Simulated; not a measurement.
Reactions of `CCC(O)=S`.

Calculated with an electronic-structure code (gas phase, PBE0-D4/def2-TZVP geometries, no zero-point term in ΔE). CBS: MP2 limit from def2 TZ/QZ plus the TZ coupled-cluster correction, frozen cores. This one scheme is used for every species. DFT in def2-TZVPP. For Se, Ti outer-core shells are correlated without core-valence functions, which leaves a few kJ/mol of doubt a bond. Scalar relativity is left out up to krypton. Each species was taken in one conformer, which may not be the lowest.

```csv
reaction,CCSD(T)/CBS(def2) (kcal/mol)
`CCC(O)=S` + `[OH][Ti]([F])([Cl])[SeH]` → `C[Se][Ti]([OH])([F])[Cl]` + `CC(O)=S`,?
`CCC(O)=S` + `S[CH2][ZnH]` → `CS[CH2][ZnH]` + `CC(O)=S`,-5.5
`CCC(O)=S` + H₂ → `CC(O)=S` + CH₄,-22.2
`CCC(O)=S` → `CCSC=O`,-3.4
`CCC(O)=S` + H₂ → `CCC=S` + H₂O,-11.5
```

(1) Fill in the missing values. (Estimate.)

Largest T1 diagnostic: 0.023, for `[OH][Ti]([F])([Cl])[SeH]`.

Answers

(1) Computed: `CCC(O)=S` + `[OH][Ti]([F])([Cl])[SeH]` → `C[Se][Ti]([OH])([F])[Cl]` + `CC(O)=S`: -5.9 kcal/mol.

Wall times of runs on species here: PBE0-D4/def2-TZVP vibrational analysis (8 runs), 0.15 s to 2.3 min each. They ran on 2 to 4 threads of various AMD EPYC and Arm Neoverse processors (where recorded). Some shared hosts; development build.
